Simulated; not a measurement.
HFGe, SMILES `[F][GeH]` (charge 0, multiplicity 3).

Cartesian coordinates (Å):
SMILES: [F][GeH]
```xyz
3

F      1.4218    -0.2667     0.0000
Ge    -0.0893     0.6060     0.0000
H     -1.3325    -0.3393     0.0000
```
Charge 0, spin multiplicity 3. This triplet is an excited state; the ground state of fluorogermylene is a singlet.

**Question.** Give the CASSCF energy and the corrected energy (10 core orbitals frozen) for the program with frozen-core fic-MRCISD+Q@CASSCF(2e,2o)/cc-pVTZ // PBE0-D3(BJ)/def2-TZVP.

**Answer.** 
```
Item                             Value
-----------------------  -------------
natural occupations         1.00, 1.00
CASSCF energy            -2175.4226 Ha
corrected energy         -2175.8414 Ha
weight of the reference          0.918
```
